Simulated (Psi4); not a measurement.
Psi4 was given this input:
```
memory 2 GB

molecule {
-1 1
C     1.17379428   -0.29888506   -0.03064780
C    -0.00061861    0.69049820   -0.11946954
N    -1.28175622   -0.07360499    0.01875596
H     2.13180660    0.23713849    0.01082447
H     1.16758703   -1.00712786    0.84854650
H     1.20574491   -0.94467985   -0.92468513
H     0.04801484    1.28923134    0.84658688
H    -1.25328855   -0.75326842    0.80694167
H    -1.36662521   -0.65573752   -0.81880195
}

set {
  basis 6-311g**
}

energy('mp2')
print_variables()
```

**Question.** What does this run give for the total energy, nuclear repulsion energy?

**Answer.** 
```
Quantity                          Result
------------------------  --------------
total energy              -134.142226 Ha
nuclear repulsion energy      74.8244 Eh
```

A gas-phase anion may not be bound at this level; its values then depend on the basis.
